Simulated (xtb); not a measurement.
O2Si, charge +2, triplet, at a GFN2-xTB geometry of the parent state (a state made from the parent by changing its charge; the spin is typed, not shown lowest); GFN0-xTB (xtb).

The xtb input:
```
$ xtb mol.xyz --gfn 0 --chrg 2 --uhf 2 --json

# file mol.xyz
3

O     -1.48961561     0.17688023    -0.04245102
Si    -0.00491603    -0.05453814     0.03992787
O      1.49821866    -0.08143848    -0.02742276
```

What the program printed (banner, timings and long lists left out):

```
   ID    Z sym.   atoms
    1    8 O      1, 3
    2   14 Si     2

           -------------------------------------------------
          |                Calculation Setup                |
           -------------------------------------------------

           -------------------------------------------------
          |                 G F N 0 - x T B                 |
           -------------------------------------------------

          ...................................................
          :                      SETUP                      :
          :.................................................:
          :  # basis functions                  18          :
          :  # atomic orbitals                  17          :
          :  # shells                            7          :
          :  # electrons                        14          :
          :  electronic temp.          300.0000000     K    :
          :  accuracy                    1.0000000          :
          :  -> integral cutoff          0.2500000E+02      :
          :  -> integral neglect         0.1000000E-07      :
          ...................................................

         :::::::::::::::::::::::::::::::::::::::::::::::::::::
         ::                     SUMMARY                     ::
         :::::::::::::::::::::::::::::::::::::::::::::::::::::
         :: total energy              -4.036851428779 Eh    ::
         :: gradient norm              0.083995707165 Eh/a0 ::
         :: HOMO-LUMO gap              4.573777493172 eV    ::
         ::.................................................::
         :: H0 energy                 -7.395533582072 Eh    ::
         :: repulsion energy           0.070572827832 Eh    ::
         :: electrostat energy         3.288397167654 Eh    ::
         :: -> Gsolv                   0.000000000000 Eh    ::
         ::    -> Gsasa                0.000000000000 Eh    ::
         ::    -> Gshift               0.000000000000 Eh    ::
         :: dispersion energy         -0.000287842192 Eh    ::
         :: short-range corr.          0.000000000000 Eh    ::
         :: add. restraining           0.000000000000 Eh    ::
         :: total charge               2.000000000000 e     ::
         :::::::::::::::::::::::::::::::::::::::::::::::::::::

           -------------------------------------------------
          |                Property Printout                |
[...]
         6        1.9878           -0.4560124             -12.4087
         7        1.0146           -0.4478399             -12.1863
         8        1.0097           -0.4474450             -12.1756 (HOMO)
         9                         -0.2793618              -7.6018 (LUMO)
        10                         -0.2687034              -7.3118
        11                         -0.2347201              -6.3871
        12                         -0.0854921              -2.3264
        13                         -0.0854541              -2.3253
        14                          0.0809708               2.2033
        15                          0.1036575               2.8207
        16                          0.2029095               5.5214
        17                          0.8102077              22.0469
      -------------------------------------------------------------
                  HL-Gap            0.1680832 Eh            4.5738 eV
             Fermi-level            0.0000000 Eh            0.0000 eV

     #   Z          covCN         q      C6AA      α(0)
     1   8 O        0.771     0.431    10.389     4.324
     2  14 Si       1.542     1.138   180.877    28.000
     3   8 O        0.771     0.431    10.389     4.324

 Mol. C6AA /au·bohr⁶  :        380.533024
 Mol. C8AA /au·bohr⁸  :      19782.832618
 Mol. α(0) /au        :         36.647624

Wiberg/Mayer (AO) data.
largest (>0.10) Wiberg bond orders for each atom

 ---------------------------------------------------------------------------
     #   Z sym  total        # sym  WBO       # sym  WBO       # sym  WBO
 ---------------------------------------------------------------------------
     1   8 O    2.401 --     2 Si   1.726     3 O    0.675
     2  14 Si   3.453 --     1 O    1.726     3 O    1.726
     3   8 O    2.401 --     2 Si   1.726     1 O    0.675
 ---------------------------------------------------------------------------

Topologies differ in total number of bonds
Writing topology from bond orders to xtbtopo.mol

 dipole moment from electron density (au)
     X       Y       Z
  -0.0244  -0.2709   0.1983  total (Debye):    0.856

           -------------------------------------------------
          | TOTAL ENERGY               -4.036851428779 Eh   |
          | GRADIENT NORM               0.083995707165 Eh/α |
          | HOMO-LUMO GAP               4.573777493172 eV   |
           -------------------------------------------------

normal termination of xtb
```
